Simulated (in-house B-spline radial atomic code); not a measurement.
**Ionising No²⁺ with different functionals**

Computed with an all-electron radial atomic-structure program (B-spline basis): four-component Dirac-Coulomb Hamiltonian, Fermi nucleus of rms radius 5.89892 fm, spin-restricted, spherical fractional occupations for the functionals. The ionisation energy is the difference of two self-consistent energies, [Rn] 5f14 → [Rn] 5f13, without Breit or QED terms; ε is the level of the shell that loses the electron (mean over j). The electron is taken from both j subshells in proportion to 2j + 1, so the result is a j average, not the step between ground levels.

Hybrids are left out here: with spherical fractional occupations of an open shell their exact exchange keeps a self-interaction that integer-occupation calculations don't have.

```csv
method,rung,ΔSCF (eV),-ε(5f) (eV)
LDA VWN5,LDA,28.64,20.97
relativistic LDA,LDA,28.81,21.12
LDA PW92,LDA,28.63,20.97
LDA exchange-only,LDA,26.94,19.35
PBE,GGA,28.35,20.68
PBEsol,GGA,28.38,20.71
BLYP,GGA,28.17,20.53
RPBE,GGA,28.28,20.61
PW91,GGA,28.43,20.76
BP86,GGA,28.43,20.77
AM05,GGA,28.38,20.70
OLYP,GGA,28.61,20.88
```

Problem. How do they compare with the NIST value?

Solution. NIST lists 25.8 eV ± 0.4 (semi-empirical, ground level to ground level). Errors run from +1.14 to +3.01 eV. The correlated functionals all miss on the same side by more than they spread, so the cause is common to them (Breit-QED terms, spin polarisation, the choice among j levels, multiplet and fine-structure energies, or a listed next ion that isn't the cheapest removal here) and closeness doesn't rank the functionals.

Timing: 12 timed runs behind this needed 4.3 to 5 s of wall time each (median 4.5 s), on one thread (processor not recorded).
